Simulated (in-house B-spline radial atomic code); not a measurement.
Ionisation energies with and without relativity, with size and susceptibility from the Dirac run. Dirac energy differences include first-order Breit, QED and recoil terms. NIST's values go from ground level to ground level; the uncertainty of those that are theory runs from under 0.1 % in few-electron ions to several per cent in heavy many-electron ones. Computed with an all-electron radial atomic-structure program (B-spline basis): non-relativistic Hartree-Fock and Dirac-Hartree-Fock, averages of the configuration (point nuclei without relativity, finite nuclei with it).

For ions that NIST doesn't list, the configuration is carried over from the isoelectronic series.

```
ion           configuration     configuration after  ionisation non-relativistic (eV)  ionisation Dirac Breit and QED (eV)  tabulated value (eV)    tabulated kind  radius at density 0.001 (bohr)  diamagnetic susceptibility (10⁻⁶ cm³/mol)
Ar+            [Ne] 3s2 3p5            [Ne] 3s2 3p4                            27.418                               27.400              27.62967          measured                           3.427                                    -15.935
Cr+                [Ar] 3d5                [Ar] 3d4                            13.580                               13.471              16.48631          measured                           3.498                                     -17.14
Mn+            [Ar] 3d5 4s1                [Ar] 3d5                                 ?                                    ?                     ?          measured                               ?                                          ?
Se+       [Ar] 3d10 4s2 4p3       [Ar] 3d10 4s2 4p2                            19.522                               19.518                21.196          measured                           3.919                                    -24.765
Nb+                [Kr] 4d4                [Kr] 4d3                            12.693                               12.461                 14.32    semi-empirical                           4.041                                    -31.154
Pd+                [Kr] 4d9                [Kr] 4d8                            19.025                               18.647                 19.43    semi-empirical                           3.589                                    -27.908
Tb+            [Xe] 4f9 6s1                [Xe] 4f9                                 ?                                    ?                     ?    semi-empirical                               ?                                          ?
Er+           [Xe] 4f12 6s1               [Xe] 4f12                            10.341                               11.017                11.916    semi-empirical                            4.44                                    -42.318
Tm+           [Xe] 4f13 6s1               [Xe] 4f13                            10.430                               11.143                12.065    semi-empirical                           4.418                                    -41.566
Pb+  [Xe] 4f14 5d10 6s2 6p1      [Xe] 4f14 5d10 6s2                            13.036                               13.217               15.0325          measured                           4.278                                    -45.686
No+           [Rn] 5f14 7s1               [Rn] 5f14                             9.819                               11.830                 12.93  tabulated theory                           4.362                                    -52.055
Lr+           [Rn] 5f14 7s2           [Rn] 5f14 7s1                            10.963                               13.086                 14.54  tabulated theory                           4.672                                    -56.736
Db+       [Rn] 5f14 6d2 7s2       [Rn] 5f14 6d2 7s1                                 ?                                    ?                     ?  tabulated theory                               ?                                          ?
Og+  [Rn] 5f14 6d10 7s2 7p5  [Rn] 5f14 6d10 7s2 7p4                            17.750                               19.439                     -                 -                           4.524                                    -67.097
```

(1) Fill in the row of Mn+.

(2) Fill in the row of Tb+.

(3) Fill in the row of Db+.

Answers

(1) ionisation non-relativistic (eV): 14.254; ionisation Dirac Breit and QED (eV): 14.391; tabulated value (eV): 15.63999; radius at density 0.001 (bohr): 3.982; diamagnetic susceptibility (10⁻⁶ cm³/mol): -20.989.

(2) ionisation non-relativistic (eV): 10.063; ionisation Dirac Breit and QED (eV): 10.638; tabulated value (eV): 11.513; radius at density 0.001 (bohr): 4.509; diamagnetic susceptibility (10⁻⁶ cm³/mol): -44.737.

(3) ionisation non-relativistic (eV): 11.854; ionisation Dirac Breit and QED (eV): 14.964; tabulated value (eV): 14; radius at density 0.001 (bohr): 4.579; diamagnetic susceptibility (10⁻⁶ cm³/mol): -57.892.

Time and hardware: 56 timed runs behind this took 0.04 to 2.5 s of wall time each (median 0.55 s), on one thread (processor not recorded).
